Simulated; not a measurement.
Harmonic frequencies (cm⁻¹) at PBE0-D4/def2-TZVP from the program: 47, 67, 73, 139, 247, 250, 396, 426, 454, 605, 722, 739, 952, 956, 991, 1008, 1894, 2154, 2205, 2209, 2427.

Each molecule was computed in one conformer, which needn't be the lowest.

Q: Which molecule is it?
A. `[CH3][Sb]([OH])[TeH]`
B. `CC(N)=[Se]`
C. `[SiH3][O][InH][SeH]`
D. `FC/N=C/Cl`

A: C.

Wall times of runs on species here: PBE0-D4/def2-TZVP vibrational analysis (4 runs), 1.8 to 2.5 min each. They ran on 2 to 4 threads of various Arm Neoverse and Intel Xeon processors. Shared hosts; development build.
